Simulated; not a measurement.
Reactions of CH₉GeNSi, SMILES `N[CH]([SiH3])[GeH3]`.

Program: an electronic-structure code. Geometries: PBE0-D4/def2-TZVP. ΔE: electronic, gas phase. CCSD(T)/CBS is the MP2 limit (def2-TZVPP, def2-QZVPP) plus CCSD(T) − MP2 in def2-TZVPP, frozen cores. This one scheme is used for every species. DFT in def2-TZVPP. For As, Ge outer-core shells are correlated without core-valence functions, which leaves a few kJ/mol of doubt a bond. Scalar relativity is left out up to krypton. One conformer a species, not always the lowest.

```tsv
reaction	PBE0-D4 (eV)	CCSD(T)/CBS(def2) (eV)
`N[CH]([SiH3])[GeH3]` → `C[NH][GeH2][SiH3]`	-0.46	-0.40
`N[CH]([SiH3])[GeH3]` + `[AsH3]` → `NC([SiH3])[AsH2]` + GeH₄	0.10	0.13
`N[CH]([SiH3])[GeH3]` + `FCCCl` → `F[CH]([GeH3])CCl` + `NC[SiH3]`	0.16	0.19
`N[CH]([SiH3])[GeH3]` + `N[SiH](N)Cl` → `N[SiH](Cl)N[SiH3]` + `N[CH2][GeH3]`	-0.56	-0.60
```

Largest T1 diagnostic: 0.012, for `C[NH][GeH2][SiH3]`.

Wall times of runs on species here: PBE0-D4/def2-TZVP vibrational analysis (5 runs), 4.7 s to 2.4 min each. They ran on 2 threads of Arm Neoverse V2 or Intel Xeon Platinum 8488C (where recorded). Some shared hosts; development build.
